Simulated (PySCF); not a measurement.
C₄H₅BFN, SMILES N#C[C@H]1CCB1F. Atoms are numbered in the order given.

```xyz
12

N      2.7671     0.0848    -0.3998
C      1.6206     0.2268    -0.5056
C      0.1826     0.3637    -0.6077
C     -0.6791    -0.8628    -1.1012
C     -1.8070    -0.6426    -0.0389
B     -0.7636     0.2881     0.6783
F     -0.6004     0.7135     1.9101
H     -0.0690     1.2644    -1.1963
H     -0.1391    -1.8054    -0.9352
H     -0.9821    -0.8112    -2.1567
H     -2.6626    -0.0836    -0.4550
H     -2.1979    -1.5304     0.4797
```

Geometry optimised at B3LYP-D3(BJ)/def2-SVP. The structure was generated by enumeration; whether it is a known compound was not checked.

Computed with PBE/def2-TZVP (PySCF).

Atomic charges (e):

```
atom    IAO  meta-Löwdin  Löwdin
----  -----  -----------  ------
N1    -0.26        -0.23    0.06
C2     0.13         0.09   -0.19
C3    -0.34        -0.25   -0.15
C4    -0.23        -0.18   -0.15
C5    -0.46        -0.37   -0.17
B6     0.55         0.46   -0.61
F7    -0.24        -0.22    0.39
H8     0.20         0.17    0.20
H9     0.16         0.13    0.15
H10    0.15         0.12    0.13
H11    0.17         0.14    0.17
H12    0.17         0.14    0.16
```

Q: Give the Mayer and Wiberg (Löwdin basis) orders of the bonds. (Estimate from the structure and the level; the computed values follow.)

A: 
```json
[
 {"bond": "N1–C2", "Mayer": "3.13", "Wiberg": "3.30"},
 {"bond": "C2–C3", "Mayer": "1.03", "Wiberg": "1.28"},
 {"bond": "C3–C4", "Mayer": "0.95", "Wiberg": "1.03"},
 {"bond": "C4–C5", "Mayer": "0.98", "Wiberg": "1.12"},
 {"bond": "C3–B6", "Mayer": "0.93", "Wiberg": "1.06"},
 {"bond": "C5–B6", "Mayer": "1.03", "Wiberg": "1.22"},
 {"bond": "B6–F7", "Mayer": "1.33", "Wiberg": "2.16"},
 {"bond": "C3–H8", "Mayer": "0.89", "Wiberg": "0.73"},
 {"bond": "C4–H9", "Mayer": "0.95", "Wiberg": "0.85"},
 {"bond": "C4–H10", "Mayer": "0.94", "Wiberg": "0.87"},
 {"bond": "C5–H11", "Mayer": "0.91", "Wiberg": "0.81"},
 {"bond": "C5–H12", "Mayer": "0.93", "Wiberg": "0.83"}
]
```
